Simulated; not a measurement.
Fm LXXV, 26 electrons, occupied as [Ar] 3d8.

Method: scalar-relativistic Kohn-Sham, PBE, spin-polarised, spherical densities, finite nucleus; open shells are filled with parallel spins first (spin-orbit coupling, left out, can overturn this in heavy ions); Fermi nuclear charge, rms radius 5.89 fm (estimated from 0.836 A^(1/3) + 0.57 fm); computed with a radial shooting solver on a logarithmic mesh with Libxc functionals.

Energy parts (hartree):
| part | energy |
|---|---|
| total | -28992.4722 |
| kinetic | 36494.4898 |
| electron-nucleus | -68783.0124 |
| Hartree | 3633.0063 |
| exchange-correlation | -336.9560 |

Orbitals (lengths in bohr, moments of r in powers of bohr; <r^-3> diverges for s and p1/2):
orbital  occ.  eigenvalue (hartree)  <r^-3>
1s up       1             -5442.603       -
1s down     1             -5442.598       -
2s up       1             -1211.608       -
2s down     1             -1211.198       -
2p up       3             -1013.278   68880
2p down     3             -1012.909   68930
3s up       1             -447.5377       -
3s down     1             -446.9868       -
3p up       3             -392.2718   18570
3p down     3             -391.7501   18530
3d up       5             -353.6808    1922
3d down     3             -353.0322    1920

The highest occupied level is 3d down at -9606.5 eV. For comparison, the ionisation energy in NIST's Atomic Spectra Database is 9570 eV (theoretical). In exact Kohn-Sham theory the highest level is minus the ionisation energy, but local and semilocal functionals leave it too shallow, through self-interaction and a potential that decays too fast; potentials with the right tail come closer. The density falls to 0.001 e/bohr^3 at r = 0.46 bohr. The electron density at the nucleus is 1.356e+07 e/bohr^3 (large components only).

Timing: the run behind this needed 0.15 s of wall time on one thread (processor not recorded).
